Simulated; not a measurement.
Np59+, configuration [Ar] 3d10 4s2 4p4 (the NIST ground configuration).

Method: scalar-relativistic Kohn-Sham, PBE, spin-unpolarised, spherical densities, point nucleus; computed with a radial shooting solver on a logarithmic mesh with Libxc functionals.

Energy parts (eV):
part                       energy
total                  -705219.11
kinetic                 847860.69
electron-nucleus      -1663331.05
Hartree                 119559.81
exchange-correlation     -9308.56

Orbitals (lengths in bohr, moments of r in powers of bohr; r(90%) holds 90 % of the orbital's charge):
orbital  occ.  eigenvalue (eV)  r(90%)
1s          2        -122708.9  0.0249
2s          2        -25833.08  0.0879
2p          6        -21962.40  0.0860
3s          2        -8965.534   0.210
3p          6        -7882.876   0.219
3d         10        -7001.700   0.204
4s          2        -4332.122   0.402
4p          4        -3928.147   0.424

The highest occupied level is 4p at -3928.1 eV. For comparison, the ionisation energy in NIST's Atomic Spectra Database is 3872 eV (theoretical). In exact Kohn-Sham theory the highest level is minus the ionisation energy; the functional's error, spin-orbit coupling or QED terms that a run lacks, the filling of open shells and the uncertainty of a tabulated value can all part the two.

Beside tabulated values, note that spin-unpolarised runs miss the spin-polarisation part of the exchange energy of open shells, and scalar-relativistic runs lack spin-orbit coupling.

Timing: the run behind this took 0.09 s of wall time on one thread (processor not recorded).
